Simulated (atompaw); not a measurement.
PBE PAW (atompaw) dataset for promethium (Pm), scalar-relativistic all-electron reference.

The input file (atompaw 4.2.0.5):

```
Pm 61
GGA-PBE scalarrelativistic loggrid 2001 logderivrange -2 5 176
6 6 5 4 0 0
6 0 1.75
6 1 0.25
5 2 0
4 3 5
0 0 0
c
c
c
c
c
v
c
c
c
c
v
c
c
v
v
3
3.00 2.25 2.95 2.15
y
3.6
n
y
0.85
n
y
2.65
n
y
1.65
n
bloechl besselshape
4 0 vpsmatchnc
PWSCFOUT
UPFDX 0.0125d0 UPFXMIN -7.d0 UPFZMESH 61.d0
END
```

Command:

```bash
atompaw < Pm.input > Pm.log
```

Resulting log (summary file):

```
Completed calculations for Pm (AE)

 Exchange-correlation type: GGA, Perdew-Burke-Ernzerhof

 Radial integration grid is logarithmic
 r0 =   1.1058793E-04 h =   6.7458638E-03   n =      2001 rmax =   8.0000000E+01

 Scalar relativistic calculation

 AEatom converged in  38 iterations
   nz     =  61.00
   delta  =       3.204966569908E-15

 All Electron Orbital energies:
  n  l      occupancy      energy
  1  0      2.0000000E+00 -3.3092643E+03
  2  0      2.0000000E+00 -5.3806111E+02
  3  0      2.0000000E+00 -1.1735104E+02
  4  0      2.0000000E+00 -2.3351259E+01
  5  0      2.0000000E+00 -3.1019276E+00
  6  0      1.7500000E+00 -2.7393972E-01
  2  1      6.0000000E+00 -4.8047865E+02
  3  1      6.0000000E+00 -9.9273148E+01
  4  1      6.0000000E+00 -1.7420176E+01
  5  1      6.0000000E+00 -1.6904713E+00
  6  1      2.5000000E-01 -1.0097723E-01
  3  2      1.0000000E+01 -7.4507597E+01
  4  2      1.0000000E+01 -9.0458490E+00
  5  2      0.0000000E+00 -1.5063845E-01
  4  3      5.0000000E+00 -1.8165341E-01

 Total energy
   Total                    :   -20041.08884386865611

 ---
 Completed calculations for Pm (SC)

 Exchange-correlation type: GGA, Perdew-Burke-Ernzerhof

 Radial integration grid is logarithmic
 r0 =   1.1058793E-04 h =   6.7458638E-03   n =      2001 rmax =   8.0000000E+01

 Scalar relativistic calculation

 SCatom converged in   4 iterations
   nz     =  61.00
   delta  =       8.846651692556E-15

 Valence Electron Orbital energies:
  n  l      occupancy      energy
   6  0      1.7500000E+00 -2.7393971E-01
   6  1      2.5000000E-01 -1.0097723E-01
   5  2      0.0000000E+00 -1.5063845E-01
   4  3      5.0000000E+00 -1.8165341E-01

 Total energy
   Total                    :   -20041.08884386842692
   Valence                  :     -471.21590412571845

 PAW parameters:
       lmax =            3
         rc =    3.0147036244253580
        irc =         1515
   rc_shape =    2.2556023089163397
    rc_vloc =    2.9543042762731537
    rc_core =    2.1515609871816190
   Vloc: VPS match (norm-conservation) with l= 4;e=   0.0000E+00
   Projector type: Bloechl + Gram-Schmidt ortho.
   Bessel compensation charge shape zeroed at   2.2556E+00

 Number of basis functions     8
 No.   n  nodes  l      Energy         Cp coeff         Occ
  1    6    5    0   -0.2739397E+00 -0.1671029E+02  0.1750000E+01
  2  999    6    0    0.3600000E+01 -0.1845753E+02  0.0000000E+00
  3    6    4    1   -0.1009772E+00 -0.4939439E+02  0.2500000E+00
  4  999    5    1    0.8500000E+00 -0.4489965E+01  0.0000000E+00
  5    5    2    2   -0.1506385E+00 -0.1796340E+01  0.0000000E+00
  6  999    3    2    0.2650000E+01 -0.3034247E+01  0.0000000E+00
  7    4    0    3   -0.1816534E+00  0.7385801E+01  0.5000000E+01
  8  999    1    3    0.1650000E+01  0.1359105E+02  0.0000000E+00

 Eigenvalues of overlap operator (in the basis of projectors):
    1        7.16431492E-02
    2        2.67674882E-01
    3        4.43957936E-01
    4        2.00366460E+00
    5        2.83943227E+00
    6        1.21957674E+01
    7        4.45865801E+01
    8        8.04897083E+02

 Orbital leakage outside PAW augmentation regions
   orb  is_core?  %out_of_sphere
   1 0    T           0.00
   2 0    T           0.00
   3 0    T           0.00
   4 0    T           0.00
   5 0    T           0.60
   6 0    F          82.25
   2 1    T           0.00
   3 1    T           0.00
   4 1    T           0.00
   5 1    T           3.14
   6 1    F          95.20
   3 2    T           0.00
   4 2    T           0.00
   5 2    F          47.41
   4 3    F           2.13

 Summary of PAW energies
   Total valence energy     :   -471.21590411022123
   Smooth energy            :     14.26487229486445
   One center               :   -485.48077640508569
   Smooth kinetic           :      5.78123824513683
   Vloc energy              :     -0.19942126913475
   Smooth exch-corr         :     -8.83743937575824
   One-center xc            :   -448.38904346101401
```

Note: ghost states, extra bound levels that the all-electron valence spectrum of the same l lacks: s at -44.4 eV, p at -21.0 eV. A true bound ghost makes a file unfit for plane-wave use.

The run took about 11 s on one core of a shared server CPU.
